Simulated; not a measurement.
## Ligand exchange: C3H5F3O + C2H4AlF → C3H6F2O + C2H3AlF2

Species: C3H5F3O `CC(F)OC(F)F`, singlet; C2H4AlF `C=[CH][AlH][F]`, singlet; C3H6F2O `CC(F)OCF`, singlet; C2H3AlF2 `C=[CH][Al]([F])[F]`, singlet. The partners trade F for H: C–F and Al–H bonds give way to C–H and Al–F.

Shapes, held fixed at every level: PBE0-D4/def2-TZVP. Flexible molecules stand in one conformer, not always the lowest. Programs: an electronic-structure code. Electronic energies: no zero-point or thermal term.

```json
{"level": "PBE-D4/def2-TZVPP", "kind": "GGA", "ΔE (kJ/mol)": "-207.2", "less CCSD(T)/CBS estimate": "+18.8"}
{"level": "r2SCAN-D4/def2-TZVPP", "kind": "meta-GGA", "ΔE (kJ/mol)": "-213.2", "less CCSD(T)/CBS estimate": "+12.8"}
{"level": "wB97M-V/def2-TZVPP", "kind": "range-separated hybrid", "ΔE (kJ/mol)": "-211.5", "less CCSD(T)/CBS estimate": "+14.5"}
{"level": "B2PLYP/def2-TZVPP", "kind": "double hybrid", "ΔE (kJ/mol)": "-222.8", "less CCSD(T)/CBS estimate": "+3.2"}
{"level": "MP2/def2-TZVPP", "kind": "perturbation theory", "ΔE (kJ/mol)": "-228.4", "less CCSD(T)/CBS estimate": "-2.4"}
{"level": "CCSD(T)/def2-TZVPP", "kind": "coupled cluster or CI", "ΔE (kJ/mol)": "-218.8", "less CCSD(T)/CBS estimate": "+7.2"}
{"level": "CCSD(T)/CBS estimate", "kind": "coupled cluster or CI", "ΔE (kJ/mol)": "-226.0", "less CCSD(T)/CBS estimate": "0.0"}
```

The highest level, CCSD(T)/CBS estimate, gives ΔE = -226.0 kJ/mol; the levels span -228.4 to -207.2. The column of differences is taken from that level and isn't an error. No measured value is set beside it here. The CBS estimate extrapolates MP2 from def2-TZVPP and def2-QZVPP and adds CCSD(T) − MP2 in the triple-zeta set, cores frozen.

Time and hardware: 23 of the runs behind this (inputs of 8 to 12 atoms) took 1.4 s to 3.1 min of wall time each (median 4.9 s), on 2 to 4 threads of AMD EPYC 7R13 (where recorded), plus one NVIDIA H100 GPU for 5 of the runs. Some hosts and some GPUs were shared, and the program was a development build.
